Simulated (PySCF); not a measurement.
Bonds: Al1-C2, Al1-C3, Al1-N4, Al1-N8, N4-Al5, Al5-C6, Al5-C7, Al5-N8. C2 carries H9, H10, H11; C3 carries H12, H13, H14; N4 carries H15, H16; C6 carries H17, H18, H19; C7 carries H20, H21, H22; N8 carries H23, H24.

Geometry: PBE0-D3(BJ)/def2-SVP; GIAO absolute shieldings from PySCF 2.14, gas phase, non-relativistic, averaged over equivalent atoms.

At PBE/pcSseg-1 (pcSseg-2 on Al) (268 basis functions):
| atoms | σ (ppm) |
| --- | --- |
| Al1/Al5 | 379.4 |
| C2/C3/C6/C7 | 192.3 |
| N4/N8 | 223.4 |
| H15/H16/H23/H24 | 30.75 |
| H9/H10/H11/H12/H13/H14/H17/H18/H19/H20/H21/H22 | 31.91 |

Problem. Predict the values at B3LYP/pcSseg-1 (pcSseg-2 on Al) on the same geometry.

Solution. 
```tsv
atoms	σ at B3LYP/pcSseg-1 (pcSseg-2 on Al)	change
Al1/Al5	388.3	+8.9
C2/C3/C6/C7	191.5	-0.8
N4/N8	225.3	+1.9
H15/H16/H23/H24	30.94	+0.19
H9/H10/H11/H12/H13/H14/H17/H18/H19/H20/H21/H22	32.11	+0.20
```

The largest change is at Al1/Al5 (aluminium bonded to 2 C, 2 N). Cost: 268 basis functions.

Wall-clock times with 24 atoms in the input: B3LYP/pcSseg-1 Al:pcSseg-2 NMR shielding, 27 s; PBE/pcSseg-1 Al:pcSseg-2 NMR shielding, 35 s. They ran on 2 threads of AMD EPYC 9R45. Each time covers all that its run computed. The hosts were shared, so the times are rough.
